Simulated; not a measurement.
Reactions of C$_{3}$H$_{7}$NO, SMILES `CN=C(C)O`.

Gas-phase electronic energies from the program, PBE0-D4/def2-TZVP geometries. CBS: MP2 limit from def2 TZ/QZ plus the TZ coupled-cluster correction, frozen cores. This one scheme is used for every species. Double bonds are as drawn, so ΔE can hold a change between cis and trans. Functionals use def2-TZVPP. B3LYP here is the variant with VWN-RPA as its local correlation; programs differ in this. Elements past krypton have def2 core potentials. For Mg, Se, Sn, Ti outer-core shells are correlated without core-valence functions, which leaves a few kJ/mol of doubt a bond. Scalar relativity is left out up to krypton. Each species was taken in one conformer, which may not be the lowest.

```json
{"reaction": "`C/N=C(\\C)O` + `[MgH][Cl]` → `[CH3][Mg][Cl]` + `C/N=C/O`", "CCSD(T)/CBS(def2) (kJ/mol)": "?"}
{"reaction": "`C/N=C(\\C)O` + H–F → `C/N=C(/O)F` + CH₄", "CCSD(T)/CBS(def2) (kJ/mol)": "24"}
{"reaction": "`C/N=C(\\C)O` + `C[SiH2][SnH3]` → `CC[SiH2][SnH3]` + `CC(=N)O`", "CCSD(T)/CBS(def2) (kJ/mol)": "-25"}
{"reaction": "`C/N=C(\\C)O` + H₂S → `C/N=C(\\C)S` + H₂O", "CCSD(T)/CBS(def2) (kJ/mol)": "11"}
{"reaction": "`C/N=C(\\C)O` + H₂ → `C/N=C/O` + CH₄", "CCSD(T)/CBS(def2) (kJ/mol)": "-51"}
{"reaction": "`C/N=C(\\C)O` + `[OH][Ti]([F])([Cl])[SeH]` → `C[Se][Ti]([OH])([F])[Cl]` + `C/N=C/O`", "CCSD(T)/CBS(def2) (kJ/mol)": "?"}
{"reaction": "`C/N=C(\\C)O` + `N=CCl` → `C/N=C/Cl` + `CC(=N)O`", "CCSD(T)/CBS(def2) (kJ/mol)": "-15"}
```

(1) Fill in the missing values. (An estimate is asked.)

Largest T1 diagnostic: 0.023, for `[OH][Ti]([F])([Cl])[SeH]`.

Results:

(1) Computed: `C/N=C(\C)O` + `[MgH][Cl]` → `[CH3][Mg][Cl]` + `C/N=C/O`: -19.9 kJ/mol; `C/N=C(\C)O` + `[OH][Ti]([F])([Cl])[SeH]` → `C[Se][Ti]([OH])([F])[Cl]` + `C/N=C/O`: +17.5 kJ/mol.

Wall times of runs on species here (2 to 14 atoms): PBE0-D4/def2-TZVPP single point (18 runs), 0.05 to 7.5 s each on 2 to 4 threads, plus one NVIDIA H100 GPU for 2 of the runs; PBE0-D4/def2-TZVP vibrational analysis (14 runs), 0.15 s to 1.7 min each on 2 to 4 threads. They ran on various AMD EPYC, Arm Neoverse and Intel Xeon processors (where recorded). Some hosts and some GPUs were shared, so the times are rough. The program was a development build.
